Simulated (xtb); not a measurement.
Cs, charge +1, singlet (GFN-xTB shapes and energies of metal compounds can be far from the true ones) (a state made from the parent by changing its charge); xtb with GFN0-xTB.

xtb was given this input:
```
$ xtb mol.xyz --gfn 0 --chrg 1 --uhf 0 --json

# file mol.xyz
1

Cs     0.00000000     0.00000000     0.00000000
```

Task: Predict the main parts of the log of this xtb run.

Result: 
```
   ID    Z sym.   atoms
    1   55 Cs     1

           -------------------------------------------------
          |                Calculation Setup                |
           -------------------------------------------------

           -------------------------------------------------
          |                 G F N 0 - x T B                 |
           -------------------------------------------------

          ...................................................
          :                      SETUP                      :
          :.................................................:
          :  # basis functions                   4          :
          :  # atomic orbitals                   4          :
          :  # shells                            2          :
          :  # electrons                         0          :
          :  electronic temp.          300.0000000     K    :
          :  accuracy                    1.0000000          :
          :  -> integral cutoff          0.2500000E+02      :
          :  -> integral neglect         0.1000000E-07      :
          ...................................................

         :::::::::::::::::::::::::::::::::::::::::::::::::::::
         ::                     SUMMARY                     ::
         :::::::::::::::::::::::::::::::::::::::::::::::::::::
         :: total energy               1.145484314927 Eh    ::
         :: gradient norm              0.000000000000 Eh/a0 ::
         :: HOMO-LUMO gap              0.000000000000 eV    ::
         ::.................................................::
         :: H0 energy                  0.000000000000 Eh    ::
         :: repulsion energy           0.000000000000 Eh    ::
         :: electrostat energy         1.145484314927 Eh    ::
         :: -> Gsolv                   0.000000000000 Eh    ::
         ::    -> Gsasa                0.000000000000 Eh    ::
         ::    -> Gshift               0.000000000000 Eh    ::
         :: dispersion energy          0.000000000000 Eh    ::
         :: short-range corr.          0.000000000000 Eh    ::
         :: add. restraining           0.000000000000 Eh    ::
         :: total charge               1.000000000000 e     ::
         :::::::::::::::::::::::::::::::::::::::::::::::::::::

           -------------------------------------------------
          |                Property Printout                |
           -------------------------------------------------

    * Orbital Energies and Occupations

         #    Occupation            Energy/Eh            Energy/eV
      -------------------------------------------------------------
         1                         -0.2304835              -6.2718 (LUMO)
         2                         -0.1402573              -3.8166
         3                         -0.1402573              -3.8166
         4                         -0.1402573              -3.8166
      -------------------------------------------------------------
                  HL-Gap           -0.2304835 Eh           -6.2718 eV
             Fermi-level            0.0000000 Eh            0.0000 eV

     #   Z          covCN         q      C6AA      α(0)
     1  55 Cs       0.000     1.000 10210.924   517.084

 Mol. C6AA /au·bohr⁶  :      10210.923947
 Mol. C8AA /au·bohr⁸  :    3721437.267840
 Mol. α(0) /au        :        517.083647

Wiberg/Mayer (AO) data.
largest (>0.10) Wiberg bond orders for each atom

 ---------------------------------------------------------------------------
     #   Z sym  total        # sym  WBO       # sym  WBO       # sym  WBO
 ---------------------------------------------------------------------------
     1  55 Cs   0.000
 ---------------------------------------------------------------------------

 dipole moment from electron density (au)
     X       Y       Z
   0.0000   0.0000   0.0000  total (Debye):    0.000

           -------------------------------------------------
          | TOTAL ENERGY                1.145484314927 Eh   |
          | GRADIENT NORM               0.000000000000 Eh/α |
          | HOMO-LUMO GAP              -6.271775000000 eV   |
           -------------------------------------------------

normal termination of xtb
```
